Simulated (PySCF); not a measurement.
# Electron correlation in At (astatine, neutral)

[Xe] 4f14 5d10 6s1 6p6, 2S determinant (an excited configuration). Calculation: PySCF 2.14, in aug-cc-pVTZ-PP with one added diffuse shell each of d, f type with ECP60MDF (6s5p5d3f, 67 functions); scalar relativity through the core potential. Frozen: 5s2 5p6 5d10; 7 electrons correlated.

MP2 pair energies summed by pair of shells (mhartree):

```
 pair   energy  share (%)
6p-6p  -146.53       89.9
6s-6p   -16.53       10.1
```

Total MP2 correlation energy: -163.06 mhartree.

Same-spin part -28.16 and opposite-spin part -134.90 mhartree; SCS-MP2 scales them by 1/3 and 6/5 to -171.27 mhartree.
